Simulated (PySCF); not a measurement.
Geometry (Å), X unknown:
```json
{"atom": "X1", "x": "0.02", "y": "-0.02", "z": "-2.70"}
{"atom": "P2", "x": "0.00", "y": "-0.01", "z": "-0.28"}
{"atom": "C3", "x": "1.27", "y": "-1.05", "z": "0.52"}
{"atom": "C4", "x": "0.27", "y": "1.63", "z": "0.50"}
{"atom": "C5", "x": "-1.56", "y": "-0.58", "z": "0.49"}
{"atom": "H6", "x": "1.19", "y": "-1.02", "z": "1.61"}
{"atom": "H7", "x": "2.27", "y": "-0.71", "z": "0.21"}
{"atom": "H8", "x": "1.15", "y": "-2.09", "z": "0.18"}
{"atom": "H9", "x": "1.23", "y": "2.04", "z": "0.17"}
{"atom": "H10", "x": "-0.52", "y": "2.32", "z": "0.18"}
{"atom": "H11", "x": "0.26", "y": "1.56", "z": "1.60"}
{"atom": "H12", "x": "-2.39", "y": "0.06", "z": "0.17"}
{"atom": "H13", "x": "-1.77", "y": "-1.61", "z": "0.16"}
{"atom": "H14", "x": "-1.49", "y": "-0.56", "z": "1.59"}
{"atom": "H15", "x": "0.05", "y": "-0.03", "z": "-4.35"}
```

Total charge 0, multiplicity 1, PBE0-D3(BJ)/def2-SVP geometry.

GIAO shieldings of the other atoms, PBE0, x2c-TZVPall-2c with free s on X and pcSseg-1 elsewhere, two-component X2C with screened spin–orbit coupling, gas phase (PySCF).

```tsv
atoms	spin-free (ppm)	with spin–orbit (ppm)
P2	391.0	394.6
C3/C4/C5	168.1	168.9
H6/H7/H8/H9/H10/H11/H12/H13/H14	30.10	30.08
H15	28.35	27.17
```

The difference holds spin–orbit coupling and the nuclei's own spin-dependent field terms, which count from fluorine on.

Task: What is X, and roughly what is its own shielding with spin–orbit coupling?

Result: X is silver (Ag); σ = 4047 ppm at X1. The compound is `[H][Ag]<-[P](C)(C)C`, C$_{3}$H$_{10}$AgP.

Timing: of two timed runs behind this (inputs of 15 atoms), the shorter needed 53 s of wall time and the longer 3 min, on one thread of Arm Neoverse V2. The hosts were shared with other jobs, which can slow a run.
